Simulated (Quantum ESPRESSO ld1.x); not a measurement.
Values are calculated unless marked as measured or tabulated.
Species: Fm89+. Configuration: [Ne] 3s1 (the NIST ground configuration).

Level of theory: Dirac Kohn-Sham, PBEsol, spin-unpolarised, spherical densities, point nucleus (ld1.x of Quantum ESPRESSO 7.5).

Energy parts (Ry):
| part | energy |
|---|---|
| total | -45518.62 |
| kinetic | 63800.09 |
| electron-nucleus | -111563.63 |
| Hartree | 2673.29 |
| exchange-correlation | -428.38 |

Orbitals (lengths in bohr, moments of r in powers of bohr; <r^-3> diverges for s and p1/2):
orbital  occ.  eigenvalue (Ry)  <r^-3>      <r>  <1/r>
1s1/2       2         -11195.1       -  0.01196  145.1
2s1/2       2         -2699.62       -  0.04876  37.87
2p1/2       2         -2642.48       -  0.03894  37.60
2p3/2       4         -2199.29   49780  0.04995  25.50
3s1/2       1         -1103.46       -   0.1201  14.77

The highest occupied level is 3s1/2 at -15013.4 eV. For comparison, the ionisation energy in NIST's Atomic Spectra Database is 15000 eV (theoretical). In exact Kohn-Sham theory the highest level is minus the ionisation energy, but local and semilocal functionals leave it too shallow, through self-interaction and a potential that decays too fast; potentials with the right tail come closer.

Beside tabulated values, note that spin-unpolarised runs miss the spin-polarisation part of the exchange energy of open shells.

Time and hardware: the calculation behind this took 0.56 s on one thread (processor not recorded).
